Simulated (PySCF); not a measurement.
A GIAO shielding run with PySCF 2.14 (density fitting, scalar relativity only through the core potential, gas phase) on SMILES [Cl][Zr+]1234([Cl])([Cl])<-[cH]5[cH]->1[cH]->2[n-]->3[cH]->45, C$_{4}$H$_{4}$Cl$_{3}$NZr:

```
$ OMP_NUM_THREADS=1 python probes_run.py task.json out

{"job": {"kind": "nmr", "xc": "KT2", "basis": {"default": "pcSseg-1", "Zr": "def2-TZVP"}, "pop": false}, "charge": 0, "multiplicity": 1}
Zr    -0.111653    -0.311397    -1.281589
N     -0.746501    -1.066441     0.878174
C     -1.211105     0.214084     0.839274
C     -0.148295     1.141296     0.862237
C      1.032144     0.370944     0.938921
C      0.612008    -0.975177     0.954534
H     -2.280214     0.421021     0.772143
H     -0.224453     2.226009     0.805566
H      2.058271     0.734549     0.952879
H      1.233186    -1.871762     0.993498
Cl     2.088215    -0.320159    -2.106058
Cl    -1.137549     1.539497    -2.298391
Cl    -1.133423    -2.154573    -2.288987
```

Hardware: 1 thread of an Intel Xeon, shared host. The job also computes ring-centre shieldings.

Q: How large is the calculation?

A: 98 electrons, 217 basis functions and 1238 auxiliary functions.

Q: How long does it take, and how much memory does it need?

A: 2.9 min of wall time, with 20 SCF cycles; peak memory 1.3 GiB. Times on a shared host scatter by some tens of per cent.

Q: And these other runs on the same molecule and hardware: GIAO shielding at PBE0/pcSseg-1 (def2-TZVP on Zr)?

A: PBE0/pcSseg-1 (def2-TZVP on Zr): 217 functions, 2.4 min.
